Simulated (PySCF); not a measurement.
Spectrum to structure. Computed with PySCF 2.14.0, density-fitted response routines, TDDFT PBE0/def2-SVPD, vertical, gas phase, core orbitals frozen in the response. Geometries: GFN2-xTB, one conformer each.

| state | E (eV) | f | main configurations (H = HOMO, L = LUMO) |
| --- | --- | --- | --- |
| S1 | 3.99 | 0.0003 | H→L (99%) |
| S2 | 5.98 | 0.0075 | H-1→L (99%) |
| S3 | 6.47 | 0.0056 | H→L+1 (77%), H→L+2 (20%) |
| S4 | 6.61 | 0.052 | H-2→L (95%) |
| S5 | 7.01 | 0.044 | H→L+2 (72%), H→L+1 (17%) |
| S6 | 7.21 | 0.025 | H→L+3 (67%), H→L+4 (11%) |
| S7 | 7.38 | 0.046 | H-3→L (90%) |
| S8 | 7.55 | 0.116 | H→L+4 (42%), H→L+5 (28%), H→L+6 (13%) |

Orbital energies (eV): HOMO-3 -9.23, HOMO-2 -8.44, HOMO-1 -7.91, HOMO -6.93, LUMO -0.84, LUMO+1 0.75, LUMO+2 1.03.

Question: Which candidate is it? All have the formula C4H11NOSi.
A. `O[SiH2]NC1CCC1`
B. `C=C(C)O[SiH2]NC`
C. `C=CCN(C)[SiH2]O`
D. `CO[Si]1(N)CCC1`
E. `C=N[Si@H](C)OCC`

Answer: E. Its S1, at 3.99 eV, is the lowest among the candidates; the nearest of the others has S1 at 5.39 eV. S1 is HOMO→LUMO (99%). Löwdin shares by element: HOMO nitrogen 55%, carbon 16% or more, silicon 9%, hydrogen 6% or more; LUMO carbon 42% or more, nitrogen 34%, hydrogen 13% or more. At the same level the other candidates give, for their lowest levels:
- `C=CCN(C)[SiH2]O`: 5.39 eV (f 0.022); 5.68 eV (f 0.011); 6.21 eV (f 0.016); 6.80 eV (f 0.024); 6.96 eV (f 0.017); T1 4.46 eV; HOMO -6.54, LUMO 0.07 eV
- `C=C(C)O[SiH2]NC`: 5.75 eV (f 0.003); 6.06 eV (f 0.005); 6.24 eV (f 0.000); 6.46 eV (f 0.004); 6.68 eV (f 0.056); T1 4.43 eV; HOMO -6.64, LUMO 0.41 eV
- `CO[Si]1(N)CCC1`: 6.21 eV (f 0.032); 6.91 eV (f 0.018); 6.99 eV (f 0.024); 7.20 eV (f 0.007); 7.33 eV (f 0.028); T1 5.99 eV; HOMO -6.98, LUMO 0.37 eV
- `O[SiH2]NC1CCC1`: 5.99 eV (f 0.026); 6.20 eV (f 0.027); 6.79 eV (f 0.006); 7.02 eV (f 0.054); 7.11 eV (f 0.004); T1 5.78 eV; HOMO -6.77, LUMO 0.35 eV

Shape of the structure used: `[CH2:1]=[N:2][Si@H:3]([CH3:4])[O:5][CH2:6][CH3:7]`: C1–N2–Si3–C4 -113°, N2–Si3–O5–C6 54°, Si3–O5–C6–C7 -162°.
Triplets come from the Tamm–Dancoff approximation.

Cost: 5 timed runs behind this (TDDFT PBE0/def2-SVPD; inputs of 18 atoms) needed 30 s to 1.8 min of wall time each (median 83 s), on one thread of Arm Neoverse N1 or Arm Neoverse V2 (where recorded). Some hosts were shared, so the times are rough.
